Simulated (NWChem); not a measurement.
```csv
,SMILES,formula,geometry optimised at
A,[CH3][BiH2],CH5Bi,PBE-D3(BJ)/def2-SVP
B,[Cl][Zn][I],ZnICl,PBE0/def2-SVP
C,[AuH]<-[PH3],AuPH4,PBE0/def2-SVP
D,[NH2][Be][F],BeNH2F,PBE0-D3(BJ)/def2-TZVP
```

Question: Rank by dipole moment, lowest first, as NWChem gives it at TPSSh/def2-SVP; def2 core potentials past Kr. Flexible species stand in one conformer each, which need not be the lowest.

Answer: B (0.65 D), A (1.06 D), D (2.28 D), C (5.06 D)
